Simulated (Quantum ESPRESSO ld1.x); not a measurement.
Input file for ld1.x (Quantum ESPRESSO 7.5):

```
 &input
    atom='Fm',
    iswitch=1,
    rel=2,
    dft='PBESOL',
    config='[Kr] 4d10 4f11 5s0 5p0',
    rel_dist='average',
    verbosity='high',
    lsmall=.true.,
    prefix='ld1',
    max_out_wfc=37,
    file_charge='ld1.rho',
 /
```

Command: `OMP_NUM_THREADS=1 ld1.x < ld1.in > ld1.out`

Output (excerpt):

```
     Program LD1 v.7.5 starts

     --------------------------- All-electron run ----------------------------

     dirac relativistic calculation

     atomic number is100.00
     dft =PBESOL   lsd =0 sic =0 latt =0  beta=0.20 tr2=1.0E-14
     Exchange-correlation= PBESOL
                           (   1   4  10   8   0   0   0)
     mesh =2153 r(mesh) = 100.56757 a.u. xmin = -8.00 dx = 0.00800
     1 Ry =  13.60569312 eV, c = 137.03599908

     n l j   nl                  e(Ry)          e(Ha)          e(eV)
     Spin orbit split results
     1 0 0.5 1S 1( 2.00)  -10600.802129132   -5300.401064566-144231.2606265
     2 0 0.5 2S 1( 2.00)   -2144.925650211   -1072.462825106 -29183.2001684
     2 1 0.5 2P 1( 2.00)   -2076.996903852   -1038.498451926 -28258.9824912
     2 1 1.5 2P 1( 4.00)   -1646.339066208    -823.169533104 -22399.5841112
     3 0 0.5 3S 1( 2.00)    -644.234996539    -322.117498270  -8765.2636620
     3 1 0.5 3P 1( 2.00)    -613.728887701    -306.864443850  -8350.2069068
     3 1 1.5 3P 1( 4.00)    -511.643272191    -255.821636096  -6961.2613499
     4 0 0.5 4S 1( 2.00)    -253.742645759    -126.871322879  -3452.3445704
     4 1 0.5 4P 1( 2.00)    -239.723533093    -119.861766546  -3261.6048256
     4 1 1.5 4P 1( 4.00)    -210.309798262    -105.154899131  -2861.4105759
     3 2 1.5 3D 1( 4.00)    -465.705622924    -232.852811462  -6336.2477912
     3 2 2.5 3D 1( 6.00)    -446.061358570    -223.030679285  -6068.9739587
     4 2 1.5 4D 1( 4.00)    -188.833169025     -94.416584512  -2569.2061492
     4 2 2.5 4D 1( 6.00)    -183.422549625     -91.711274812  -2495.5909220
     4 3 2.5 4F 1( 4.71)    -155.757956286     -77.878978143  -2119.1949547
     4 3 3.5 4F 1( 6.29)    -154.162677042     -77.081338521  -2097.4900749
     5 0 0.5 5S 1( 0.00)    -131.748939202     -65.874469601  -1792.5356361
     5 1 0.5 5P 1( 0.00)    -125.344188592     -62.672094296  -1705.3945647
     5 1 1.5 5P 1( 0.00)    -114.546903778     -57.273451889  -1558.4900210
     Averaged results
     1 0     1S 1( 2.00)  -10600.802129132   -5300.401064566-144231.2606265
     2 0     2S 1( 2.00)   -2144.925650211   -1072.462825106 -29183.2001684
     2 1     2P 1( 6.00)   -1789.891678756    -894.945839378 -24352.7169046
     3 0     3S 1( 2.00)    -644.234996539    -322.117498270  -8765.2636620
     3 1     3P 1( 6.00)    -545.671810694    -272.835905347  -7424.2432022
     4 0     4S 1( 2.00)    -253.742645759    -126.871322879  -3452.3445704
     4 1     4P 1( 6.00)    -220.114376539    -110.057188270  -2994.8086592
     3 2     3D 1(10.00)    -453.919064312    -226.959532156  -6175.8834917
     4 2     4D 1(10.00)    -185.586797385     -92.793398692  -2525.0370129
     4 3     4F 1(11.00)    -154.846368147     -77.423184074  -2106.7921662
     5 0     5S 1( 0.00)    -131.748939202     -65.874469601  -1792.5356361
     5 1     5P 1( 0.00)    -118.145998716     -59.072999358  -1607.4582022

     final scf error:  5.3E-15 reached in  28 iterations

     Etot =  -67712.707466 Ry,  -33856.353733 Ha, -921278.318309 eV

     Ekin =   88309.690047 Ry,   44154.845024 Ha, 1201514.542570 eV
     Encl = -172352.711950 Ry,  -86176.355975 Ha,-2344978.107703 eV
     Eh   =   17299.291019 Ry,    8649.645510 Ha,  235368.844855 eV
     Exc  =    -968.976583 Ry,    -484.488291 Ha,  -13183.598031 eV

     normalization and overlap integrals

     s(1S/1S) =  1.000000  <r> =   0.0120  <r2> =    0.0002  r(max) =   0.0069
     LC norm =  0.84395217 + SC norm =  0.15604783 =  1.00000000
     s(2S/2S) =  1.000000  <r> =   0.0494  <r2> =    0.0030  r(max) =   0.0422
     LC norm =  0.96257207 + SC norm =  0.03742793 =  1.00000000
     s(2P/2P) =  1.000000  <r> =   0.0395  <r2> =    0.0020  r(max) =   0.0302
     LC norm =  0.96245575 + SC norm =  0.03754425 =  1.00000000
     s(2P/2P) =  1.000000  <r> =   0.0509  <r2> =    0.0032  r(max) =   0.0396
     LC norm =  0.96948867 + SC norm =  0.03051133 =  1.00000000
     s(3S/3S) =  1.000000  <r> =   0.1289  <r2> =    0.0192  r(max) =   0.1204
     LC norm =  0.98694444 + SC norm =  0.01305556 =  1.00000000
     s(3P/3P) =  1.000000  <r> =   0.1204  <r2> =    0.0171  r(max) =   0.1111
     LC norm =  0.98699672 + SC norm =  0.01300328 =  1.00000000
     s(3P/3P) =  1.000000  <r> =   0.1406  <r2> =    0.0230  r(max) =   0.1304
     LC norm =  0.98906153 + SC norm =  0.01093847 =  1.00000000
     s(4S/4S) =  1.000000  <r> =   0.2730  <r2> =    0.0842  r(max) =   0.2636
     LC norm =  0.99488292 + SC norm =  0.00511708 =  1.00000000
     s(4P/4P) =  1.000000  <r> =   0.2693  <r2> =    0.0827  r(max) =   0.2595
     LC norm =  0.99498280 + SC norm =  0.00501720 =  1.00000000
     s(4P/4P) =  1.000000  <r> =   0.3044  <r2> =    0.1051  r(max) =   0.2949
     LC norm =  0.99573397 + SC norm =  0.00426603 =  1.00000000
     s(3D/3D) =  1.000000  <r> =   0.1205  <r2> =    0.0170  r(max) =   0.1001
     LC norm =  0.98917570 + SC norm =  0.01082430 =  1.00000000
     s(3D/3D) =  1.000000  <r> =   0.1263  <r2> =    0.0186  r(max) =   0.1051
     LC norm =  0.98965903 + SC norm =  0.01034097 =  1.00000000
     s(4D/4D) =  1.000000  <r> =   0.2950  <r2> =    0.0999  r(max) =   0.2788
     LC norm =  0.99592889 + SC norm =  0.00407111 =  1.00000000
     s(4D/4D) =  1.000000  <r> =   0.3046  <r2> =    0.1062  r(max) =   0.2879
     LC norm =  0.99609739 + SC norm =  0.00390261 =  1.00000000
     s(4F/4F) =  1.000000  <r> =   0.2809  <r2> =    0.0903  r(max) =   0.2376
     LC norm =  0.99641431 + SC norm =  0.00358569 =  1.00000000
     s(4F/4F) =  1.000000  <r> =   0.2852  <r2> =    0.0929  r(max) =   0.2414
     LC norm =  0.99648321 + SC norm =  0.00351679 =  1.00000000
     s(5S/5S) =  1.000000  <r> =   0.5018  <r2> =    0.2812  r(max) =   0.5040
     LC norm =  0.99767934 + SC norm =  0.00232066 =  1.00000000
     s(5P/5P) =  1.000000  <r> =   0.5066  <r2> =    0.2877  r(max) =   0.5081
     LC norm =  0.99774701 + SC norm =  0.00225299 =  1.00000000
     s(5P/5P) =  1.000000  <r> =   0.5545  <r2> =    0.3443  r(max) =   0.5637
     LC norm =  0.99798023 + SC norm =  0.00201977 =  1.00000000

     LC charge = 56.09865778 + SC charge =  0.90134222 = 57.00000000

     ------------------------ End of All-electron run ------------------------
```

Run on one thread of a shared host, so times are rough (Intel(R) Xeon(R) Processor @ 2.60GHz): 0.7 s of CPU time, 0.72 s wall, 28 iterations on 2153 mesh points.
